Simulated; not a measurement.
Program: an electronic-structure code. Geometries: PBE0-D4/def2-TZVP. ΔE: electronic, gas phase. CCSD(T)/CBS adds triple-zeta CCSD(T) − MP2 to the extrapolated MP2 energy (def2 sets, frozen cores). This one scheme is used for every species. Functionals use def2-TZVPP. For Ga outer-core shells are correlated without core-valence functions, which leaves a few kJ/mol of doubt a bond. Scalar relativity is left out up to krypton. Each species was taken in one conformer, which may not be the lowest.

Consider the substitution at a C–Ga bond: `[NH2][GaH][CH2]F` + `NC=O` → `O=CNCF` + `[NH2][GaH2]`.

| level | ΔE (kJ/mol) |
| --- | --- |
| ωB97X-V | -1.5 |
| PBE0 | 1.5 |
| SCS-MP2/def2-TZVPP | 0.4 |
| MP2/def2-QZVPP | 5.4 |

(1) What does CCSD(T)/CBS give? (An estimate is asked.)

Largest T1 diagnostic among the species: 0.016.

## Answers

(1) The calculation gave: +5.9 kJ/mol. The listed levels differ from it by -7.4, -4.4, -5.5, -0.5 kJ/mol.

In def2-TZVPP, CCSD(T) changes the Hartree–Fock value by +7.4 kJ/mol (the triples alone add −0.4 kJ/mol) and MP2 changes it by +9.3 kJ/mol.

CCSD(T)/CBS has its own doubt, a few kJ/mol and more with outer-core shells, so smaller differences from it don't rank the levels.

Wall times of runs on species here (6 to 9 atoms): PBE0-D4/def2-TZVPP single point (4 runs), 0.3 to 2.7 s each; CCSD(T)/def2-TZVPP single point (4 runs), 1.8 s to 1.9 min each. They ran on 2 to 4 threads of various AMD EPYC and Arm Neoverse processors. The hosts were shared with other jobs. The program was a development build.
